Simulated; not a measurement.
A set of 12 reactions (isomerisation), with CCSD(T)/CBS values in kJ/mol:

```json
{"reaction": "`COC(O)O` → `CC(O)(O)O`", "ΔE": "-60.5"}
{"reaction": "`COCN[SiH3]` → `CN(C)[SiH2]O`", "ΔE": "-182.2"}
{"reaction": "`COCN[SiH3]` → `OCCN[SiH3]`", "ΔE": "-24.9"}
{"reaction": "`CO[SiH](N)S` → `NC(O)[SiH2]S`", "ΔE": "226.3"}
{"reaction": "`N/C(F)=[CH]/[GeH3]` → `C=C[NH][GeH2][F]`", "ΔE": "-143.6"}
{"reaction": "`BCCS` → `CCBS`", "ΔE": "-147.1"}
{"reaction": "`C=C(C)[SiH2][AlH2]` → `C=[CH][AlH][CH2][SiH3]`", "ΔE": "-55.3"}
{"reaction": "`[AlH2][O]C[SiH2]S` → `C[O][AlH][SiH2]S`", "ΔE": "-17.9"}
{"reaction": "`COC(O)O` → `OCC(O)O`", "ΔE": "-16.1"}
{"reaction": "`[CH3][GeH2][CH2]O` → `C[CH](O)[GeH3]`", "ΔE": "18.0"}
{"reaction": "`BOC(O)[SiH3]` → `COBO[SiH3]`", "ΔE": "-307.5"}
{"reaction": "`CCC(F)Cl` → `FCCCCl`", "ΔE": "10.1"}
```

Calculated with an electronic-structure code (gas phase, PBE0-D4/def2-TZVP geometries, no zero-point term in ΔE). CCSD(T)/CBS is the MP2 limit (def2-TZVPP, def2-QZVPP) plus CCSD(T) − MP2 in def2-TZVPP, frozen cores. This one scheme is used for every species. Functionals use def2-TZVPP. B3LYP here is the variant with VWN-RPA as its local correlation; programs differ in this. For Ge outer-core shells are correlated without core-valence functions, which leaves a few kJ/mol of doubt a bond. Scalar relativity is left out up to krypton. One conformer a species, not always the lowest.

Problem. Give the mean, mean absolute and largest difference (level minus CCSD(T)/CBS, kJ/mol) for: PBE-D4, r2SCAN-D4, PBE0-D4, B3LYP-D4, PBE, B3LYP, MP2/def2-TZVPP, CCSD/def2-TZVPP, CCSD(T)/def2-TZVPP, HF/def2-QZVPP, MP2/def2-QZVPP, SCS-MP2/def2-QZVPP, HF/CBS(def2), CCSD/CBS(def2). (Estimate.)

Solution. Computed: 
| level | mean | mean absolute | largest |
| --- | --- | --- | --- |
| PBE-D4 | 4.4 | 11.5 | -26.0 |
| r2SCAN-D4 | 2.8 | 5.1 | 15.2 |
| PBE0-D4 | 3.0 | 7.9 | 19.0 |
| B3LYP-D4 | 3.6 | 4.2 | 10.1 |
| PBE | 4.3 | 11.7 | -25.0 |
| B3LYP | 3.4 | 4.5 | 11.8 |
| MP2/def2-TZVPP | -0.8 | 3.6 | -6.2 |
| CCSD/def2-TZVPP | 1.3 | 2.0 | 4.5 |
| CCSD(T)/def2-TZVPP | 1.4 | 2.3 | 5.1 |
| HF/def2-QZVPP | 3.3 | 10.5 | -26.6 |
| MP2/def2-QZVPP | -1.7 | 4.5 | -9.2 |
| SCS-MP2/def2-QZVPP | -0.3 | 4.0 | -9.4 |
| HF/CBS(def2) | 3.2 | 10.7 | -26.8 |
| CCSD/CBS(def2) | -0.1 | 1.4 | -4.5 |

The largest T1 diagnostic in the set is 0.014, for `BOC(O)[SiH3]` (customary mark 0.02).

CCSD(T)/CBS is a level of theory with its own doubt, and the functionals carry their triple-zeta basis error, so these figures describe this set and don't rank the functionals.

Wall times of runs on species here (11 to 14 atoms): PBE-D4/def2-TZVPP single point (22 runs), 0.9 to 4.5 s each on 2 to 4 threads; r2SCAN-D4/def2-TZVPP single point (22 runs), 1.4 to 8 s each on 2 to 4 threads; B3LYP-D4/def2-TZVPP single point (22 runs), 1.4 to 8.1 s each on 2 to 4 threads; MP2/def2-QZVPP single point (21 runs), 7.5 to 40 s each on 2 to 4 threads; PBE0-D4/def2-TZVP relaxation (22 runs), 8 s to 2.6 min each on 2 to 4 threads; CCSD(T)/def2-TZVPP single point (22 runs), 2.9 s to 10 min each on 2 to 4 threads, plus one NVIDIA H100 GPU for one of the runs. They ran on various AMD EPYC, Arm Neoverse and Intel Xeon processors (where recorded). Some hosts and some GPUs were shared, so the times are rough. The program was a development build.
